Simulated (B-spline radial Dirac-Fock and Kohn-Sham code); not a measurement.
# Core and valence levels of Bh⁷¹⁺

System: the Bh⁷¹⁺ ion, [Ar] 3d10 4s2 4p6 (predicted ground configuration); nuclear rms radius 5.9733 fm (A = 270).

The run's input, task.json:

```json
{"items": [{
  "Z": 107,
  "q": 71,
  "cfg": [[1, 0, 2], [2, 0, 2], [2, 1, 6], [3, 0, 2], [3, 1, 6], [3, 2, 10], [4, 0, 2], [4, 1, 6]],
  "A": 270,
  "rrms": 5.9733,
  "do": ["binding"]
}]}
```

Run with: `python xray_run.py task.json out`

Level of theory: relaxed Dirac-Fock hole states (ΔSCF) with Breit and QED corrections and a finite nucleus; a radial finite-basis atomic code. Correlation and solid-state effects are left out. Energies are counted from the vacuum level.

All terms are in eV, carry their sign (relaxation lowers the binding energy) and add up to the binding energy; ⟨r⟩ is the mean radius of the orbital in the initial state.

```csv
subshell,−ε (Koopmans),relaxation,Gaunt,retardation,self-energy,vacuum polarisation,binding energy,⟨r⟩ (bohr)
K (1s),174948.0,-75.49,-924.15,90.88,-655.26,210.14,173594.1,0.011
L1 (2s),38730.2,-28.28,-126.04,10.79,-120.96,38.66,38504.4,0.044
L2 (2p1/2),37709.8,-35.01,-204.34,15.54,-22.22,8.09,37471.8,0.035
L3 (2p3/2),29294.5,-25.74,-116.95,30.04,-11.19,-1.02,29169.6,0.047
M1 (3s),13580.3,-6.44,-29.68,2.96,-29.07,9.56,13527.7,0.114
M2 (3p1/2),13121.2,-7.69,-45.88,3.01,-6.23,2.25,13066.7,0.106
M3 (3p3/2),11020.6,-5.31,-26.25,7.03,-3.46,-0.33,10992.3,0.127
M4 (3d3/2),10340.5,-7.40,-20.15,2.08,1.41,-0.37,10316.0,0.108
M5 (3d5/2),9958.6,-6.52,-14.65,2.29,0.52,-0.34,?,0.114
N1 (4s),6504.0,-0.85,-10.34,1.19,-9.79,3.23,6487.4,0.230
N2 (4p1/2),6279.8,-1.04,-15.28,1.13,-2.08,0.78,6263.3,0.224
N3 (4p3/2),5557.9,-0.71,-8.96,2.65,-1.22,-0.12,5549.6,0.254
```

Task: Which binding energy belongs in the row of M5 (3d5/2)?

Result: 9939.9 eV, the sum of the terms in that row (to rounding).

For the deepest level, K (1s), the Breit terms make up -0.480 % of the binding energy, QED -0.256 % and orbital relaxation -0.043 %.

Going to the tabulated ground configuration of the next ion removes an electron from N3 (4p3/2), computed at 5549.6 eV. NIST lists 5550 ± 60 eV as the ionisation energy of this species (theoretical), +0.43 eV from the computed value, within the stated uncertainty.
